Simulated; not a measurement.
Reactions of `C=COB(O)Cl`.

Gas-phase electronic energies from the program, PBE0-D4/def2-TZVP geometries. CCSD(T)/CBS is the MP2 limit (def2-TZVPP, def2-QZVPP) plus CCSD(T) − MP2 in def2-TZVPP, frozen cores. This one scheme is used for every species, atoms too. DFT in def2-TZVPP. B3LYP here is the variant with VWN-RPA as its local correlation; programs differ in this. No spin–orbit coupling; open shells (•) take unrestricted orbitals. Spin–orbit coupling would lower the free atoms: a little for B, C, Cl, O. Bonds to Ga are less sure, by a few kJ/mol each and by 10 to 20 or more in all where they break to atoms, as the def2 sets lack core-valence functions. Scalar relativity is left out up to krypton. Each species was taken in one conformer, which may not be the lowest.

| reaction | CCSD(T)/CBS(def2) (kcal/mol) |
| --- | --- |
| `C=COB(O)Cl` + HCl → `C=CCl` + `OB(O)Cl` | -2.8 |
| `C=COB(O)Cl` + H₂O → `C=COB(O)O` + HCl | -9.5 |
| `C=COB(O)Cl` + `[NH2][GaH2]` → `C=C[NH][GaH2]` + `OB(O)Cl` | ? |
| `C=COB(O)Cl` → B• + 2 C• + Cl• + 4 H• + 2 O• | 1031.1 |
| `C=COB(O)Cl` + H₂ → `C=COBO` + HCl | 16.3 |

Q: Fill in the missing values. (An estimate is asked.)

A: the program gave: `C=COB(O)Cl` + `[NH2][GaH2]` → `C=C[NH][GaH2]` + `OB(O)Cl`: -8.0 kcal/mol.

Largest T1 diagnostic: 0.014, for `C=C[NH][GaH2]`.

Wall-clock times of runs on species here (2 to 11 atoms): CCSD(T)/def2-QZVPP single point (5 runs), 0.15 to 41 s each; CCSD(T)/def2-TZVPP single point (10 runs), 0.1 s to 3.6 min each. They ran on 2 to 4 threads of various AMD EPYC, Arm Neoverse and Intel Xeon processors (where recorded). Some hosts were shared with other jobs. The program was a development build.
